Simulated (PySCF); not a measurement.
**Dipole moment and polarisability of B(NMe3)F3**

B(NMe3)F3, C3H9BF3N.
Cartesian coordinates in Å at the PBE0-D3(BJ)/def2-SVP level; atoms count from 1:
```
atom  x, y, z in Å
B1    -0.007   -0.002   -1.598
N2     0.000    0.000    0.078
C3     0.657    1.234    0.539
C4    -1.395   -0.048    0.544
C5     0.740   -1.185    0.543
H6     0.677    1.268    1.640
H7     0.105    2.094    0.144
H8     1.678    1.258    0.142
H9    -1.926    0.828    0.152
H10   -1.868   -0.953    0.146
H11   -1.432   -0.052    1.644
H12    0.249   -2.082    0.149
H13    1.761   -1.139    0.148
H14    0.760   -1.216    1.644
F15    1.316    0.034   -1.960
F16   -0.702    1.128   -1.948
F17   -0.641   -1.168   -1.947
```

Level: CAM-B3LYP/def2-SVPD (PySCF), static field, nuclei fixed, core orbitals frozen in the response. The polarisability tensor in these axes (au):

```
x   59.88  0.00  0.01
y    0.00 59.88  0.00
z    0.01  0.00 60.93
```

Problem. Give the principal values, the mean and the anisotropy Δα = √{½[(α1 − α2)² + (α2 − α3)² + (α1 − α3)²]}.

Solution. Principal values 59.88, 59.89 and 60.93 au; mean 60.23 au = 8.93 Å³ = 9.93 × 10⁻⁴⁰ C²·m²/J; Δα = 1.05 au (2 % of the mean).

Problem. What is the dipole moment, and where does it point?

Solution. (0.03, 0.00, 6.01) D, 6.01 D in size, pointing from the negative to the positive side. Measured along this direction, the outermost atoms are F15, F16 and F17 at the negative end and H14, H6 and H11 at the positive end.

Problem. What are the principal values of the traceless quadrupole moment, Θ = ½Σq(3rr − r²1), about the centre of nuclear charge?

Solution. -1.51, 0.75, 0.76 D·Å. The values depend on the origin, since the dipole doesn't vanish. The electronic extent ⟨r²⟩ about the same centre is 873 bohr², a root-mean-square distance of 1.92 Å for the 66 electrons.

Problem. What would n − 1 = 2πNα be for an ideal gas of these molecules at 273.15 K and 1 atm, electronic part alone?

Solution. N = p/kT = 2.6868 × 10¹⁹ cm⁻³, so n − 1 = 2π × N × 8.93 × 10⁻²⁴ cm³ = 1507 × 10⁻⁶ at long wavelengths.

Problem. Orientational against electronic polarisability at 250 K (dilute gas, rigid molecules)?

Solution. In Gaussian units μ²/3kT = 348.38 Å³ against 8.93 Å³, a ratio of 39.03; the Debye molar polarisation (4π/3)N_A(α + μ²/3kT) is 901.3 cm³/mol, leaving out the vibrational part.

Problem. Find the Langevin capture rate constant for NH4+ (18.034 u) meeting this molecule (127.078 u), k = 2.342 × 10⁻⁹ cm³/s × √(α in Å³ / reduced mass in u).

Solution. The reduced mass is 15.79 u, so k = 1.76 × 10⁻⁹ cm³/s. The formula leaves out the permanent dipole, which adds to the capture rate.

Geometry: PBE0-D3(BJ)/def2-SVP; no solvent, vibrations or thermal averaging.

Timing: the TDDFT CAM-B3LYP/def2-SVPD run behind this (17 atoms in its input) needed 2.1 min (wall time) on one thread of Arm Neoverse V2, with a peak memory of 1.1 GiB. The host was shared with other jobs, which can slow a run.
